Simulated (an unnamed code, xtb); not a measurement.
## Two structures of C2H5ISn

We compare I, `C=[CH][SnH2][I]`, a singlet, with II, a singlet given by its coordinates. Both are isolated molecules in the gas phase, relaxed with r2SCAN-D4/def2-SVP; the shapes shown needn't be the lowest conformers.

I (Å):

```yaml
atoms:
  - { symbol: C, position_ang: [0.1352, 3.6432, -1.7492] }
  - { symbol: C, position_ang: [-0.6711, 2.5806, -1.8450] }
  - { symbol: I, position_ang: [2.2195, 0.9056, 0.1701] }
  - { symbol: Sn, position_ang: [-0.2065, 0.6625, -1.0185] }
  - { symbol: H, position_ang: [-0.1408, 4.6107, -2.1878] }
  - { symbol: H, position_ang: [1.1021, 3.5992, -1.2324] }
  - { symbol: H, position_ang: [-1.6311, 2.6720, -2.3726] }
  - { symbol: H, position_ang: [-0.0518, -0.5549, -2.2141] }
  - { symbol: H, position_ang: [-1.3091, 0.1813, 0.2016] }
```

II (Å):

```xyz
9

C    -0.9162    1.1763    1.2622
C    -0.2098    0.5912    0.0480
I     2.5935    1.8735    2.2393
Sn    2.0019    0.6159   -0.1461
H    -2.0129    1.0736    1.1832
H    -0.6035    0.6802    2.1946
H    -0.6921    2.2474    1.3879
H    -0.5507    1.0760   -0.8900
H    -0.4629   -0.4803   -0.0891
```

Close contacts (Å): C1–C2 1.52, C2–Sn4 2.22, I3–Sn4 2.76, C1–H5 1.10, C1–H6 1.10, C1–H7 1.10, C2–H8 1.11, C2–H9 1.11.

Task: Estimate E(II) − E(I) at the level CCSD(T)/def2-SVP + ΔMP2/def2-TZVPP.

Result: Calculated at CCSD(T)/def2-SVP + ΔMP2/def2-TZVPP: E(II) − E(I) = −126.7 kJ/mol, so structure II lies lower.

The same difference at several levels:

```
                             level            geometry  E(II) − E(I) (kJ/mol)  departure from the last row (kJ/mol)  job, with rough time for the two
                          GFN2-xTB            GFN2-xTB                  −250.6                                −123.8                      optimisation
                         HF/STO-3G            GFN2-xTB                   −31.6                                 +95.1               single point, 1.8 s
      r2SCAN-D4/def2-SVP//GFN2-xTB            GFN2-xTB                  −141.3                                 −14.6               single point, 2.9 s
                r2SCAN-D4/def2-SVP  r2SCAN-D4/def2-SVP                  −138.4                                 −11.7                optimisation, 80 s
                       HF/def2-SVP  r2SCAN-D4/def2-SVP                  −117.9                                  +8.9           part of the CCSD(T) run
                      MP2/def2-SVP  r2SCAN-D4/def2-SVP                  −121.4                                  +5.3           part of the CCSD(T) run
                  CCSD(T)/def2-SVP  r2SCAN-D4/def2-SVP                  −118.8                                  +7.9                      single point
CCSD(T)/def2-SVP + ΔMP2/def2-TZVPP  r2SCAN-D4/def2-SVP                  −126.7                                                      single point, 36 s
```

The levels shown agree on the order. The largest departure from CCSD(T)/def2-SVP + ΔMP2/def2-TZVPP is that of GFN2-xTB, 123.8 kJ/mol. The last row adds to CCSD(T) the change of the MP2 difference between the two basis sets, here −7.9 kJ/mol.

With harmonic frequencies from r2SCAN-D4/def2-SVP (ideal gas, rigid rotor, one conformer each, 298.15 K, 1 atm): on the last row, ΔE + ΔZPE = −104.8 kJ/mol. A mode under 50 cm⁻¹ makes harmonic enthalpies and free energies unreliable, so none is given.

The correlated steps freeze 10 core orbitals; the filled d shell of I and Sn is correlated, in a basis made for valence electrons. Atoms past krypton carry core potentials in the def2 sets, other sets are all-electron and non-relativistic, and no spin–orbit term is included. Codes used: unnamed code, xtb 6.7.1; the last row on 2 threads of Intel(R) Xeon(R) Platinum 8488C (Sapphire Rapids) on a shared host.
